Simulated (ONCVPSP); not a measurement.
## Building the ONCV potential for Zr (PBEsol, fully relativistic).

Zr (Z = 40), optimised norm-conserving Vanderbilt (ONCV), made with ONCVPSP 4.0.1 (PBEsol, fully relativistic). Core [Kr], reference 4d2 5s2. Waves: 5s: rc 3.50 bohr, ncon 5, nbas 10, qcut 2.4 1/bohr, 2 projectors, debl 1.9 Ha; p scattering state at 0.25 Ha: rc 2.65 bohr, ncon 4, nbas 7, qcut 3.8 1/bohr, 3 projectors, debl 0.6 Ha; 4d: rc 1.80 bohr, ncon 4, nbas 8, qcut 4.9 1/bohr, 1 projector. Local part: polynomial inside 1.60 bohr (lpopt 5, dvloc0 0 Ha). Core correction: polynomial model core, fcfact 0.15.

Open shells are filled in proportion to 2j + 1.

All-electron outer shells of the reference configuration (PBEsol, scalar-relativistic, ld1.x):

```json
{"shell": "4p", "level (eV)": "-32.43", "outermost node (bohr)": "0.56", "outermost maximum (bohr)": "1.17"}
{"shell": "5s", "level (eV)": "-4.46", "outermost node (bohr)": "1.47", "outermost maximum (bohr)": "3.15"}
{"shell": "4d", "level (eV)": "-3.61", "outermost node (bohr)": "0.58", "outermost maximum (bohr)": "1.61"}
```

Q: Is a potential produced?

A: No. ONCVPSP 4.0.1 stopped with "ERROR pspot: first pseudo wave function has node, program will stop": the optimised pseudo-wave of the first projector has a node, so the radial equation cannot be inverted for a potential. It happened in the p channel.

The ONCVPSP run behind this lasted 1.1 s of wall time on one thread (processor not recorded).
